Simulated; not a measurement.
Isolated molecules relaxed with PBE0-D4/def2-TZVP; ΔE leaves out vibrations. CBS: MP2 limit from def2 TZ/QZ plus the TZ coupled-cluster correction, frozen cores. Functionals use def2-TZVPP. B3LYP here is the variant with VWN-RPA as its local correlation; programs differ in this. One conformer a species, not always the lowest.

Consider the formal exchange of groups at the Si–Si bond: `[SiH3][SiH]1[CH2][AlH]1` + `CNCS` → `[SiH3]NCS` + `C[SiH]1[CH2][AlH]1`.

`[SiH3][SiH]1[CH2][AlH]1`:

```xyz
11

Si    0.055   -0.772    1.845
Si   -0.389    0.809    0.200
C    -0.507   -0.008   -1.551
Al    1.193    0.942   -1.501
H     0.566   -0.134    3.089
H    -1.131   -1.604    2.197
H     1.112   -1.685    1.324
H    -1.469    1.765    0.575
H    -1.223    0.514   -2.196
H    -0.686   -1.080   -1.618
H     2.480    1.254   -2.363
```

`CNCS`:

```xyz
11

C    -0.945   -1.264    0.106
N     0.052   -0.359    0.634
C     0.250    0.803   -0.187
S     1.419    1.905    0.666
H    -1.018   -2.141    0.751
H    -0.742   -1.606   -0.922
H    -1.921   -0.772    0.105
H     0.936   -0.830    0.778
H    -0.711    1.310   -0.305
H     0.646    0.593   -1.192
H     2.033    2.359   -0.436
```

`[SiH3]NCS`:

```xyz
11

Si   -0.424   -0.407    1.596
N     0.059    0.701    0.361
C    -0.049    0.424   -1.033
S     1.380   -0.588   -1.622
H     0.481   -1.572    1.804
H    -0.489    0.362    2.865
H    -1.762   -0.928    1.214
H     0.780    1.371    0.582
H    -0.967   -0.134   -1.223
H    -0.074    1.346   -1.615
H     1.064   -0.575   -2.928
```

`C[SiH]1[CH2][AlH]1`:

Z-matrix (Å, degrees):
```
C
Si 1 1.875
H 1 1.094 2 110.3
H 1 1.092 2 110.9 3 -120.2
H 1 1.092 2 110.6 3 119.8
C 2 1.911 1 119.9 3 71.0
Al 2 2.329 1 135.3 3 138.3
H 2 1.493 1 110.3 3 -58.0
H 6 1.102 2 109.9 1 26.9
H 6 1.089 2 121.9 1 -102.2
H 7 1.584 2 167.9 1 86.5
```

Task: Is it downhill or uphill in electronic energy at CCSD(T)/CBS, and by how much? (An estimate is asked.)

Result: Computed: Downhill: ΔE = -23.9 kcal/mol.

Task: What do these levels give: PBE0-D4, ωB97M-V, B2PLYP, PBE, PBE0, B3LYP, SCS-MP2/def2-TZVPP, CCSD(T)/def2-TZVPP, HF/def2-QZVPP, MP2/def2-QZVPP, SCS-MP2/def2-QZVPP, HF/CBS(def2)? (Best estimate.)

Result: the program gave: PBE0-D4 -21.0, ωB97M-V -25.1, B2PLYP -24.5, PBE -19.7, PBE0 -20.8, B3LYP -23.6, SCS-MP2/def2-TZVPP -25.6, CCSD(T)/def2-TZVPP -23.5, HF/def2-QZVPP -26.1, MP2/def2-QZVPP -26.2, SCS-MP2/def2-QZVPP -25.9, HF/CBS(def2) -26.1 kcal/mol.

Largest T1 diagnostic among the species: 0.014.

From PBE to PBE0 (25 % exact exchange), in def2-TZVPP and without D4, ΔE moves by −1.1 kcal/mol.

Wall times of runs on species here (11 atoms): PBE0-D4/def2-TZVPP single point (4 runs), 2.4 to 5.5 s each on 2 to 4 threads; B97M-V/def2-TZVPP single point (3 runs), 9 to 14 s each on 2 threads; wB97M-V/def2-TZVPP single point (4 runs), 8.5 to 19 s each on 2 to 4 threads; PBE0-D4/def2-TZVP relaxation (4 runs), 25 to 51 s each on 2 to 4 threads; PBE0-D4/def2-TZVP vibrational analysis (3 runs), 2.3 to 3.8 min each on 2 threads; CCSD(T)/def2-TZVPP single point (4 runs), 71 s to 7.2 min each on 2 to 4 threads. They ran on various AMD EPYC and Arm Neoverse processors. The hosts were shared, and the program was a development build.
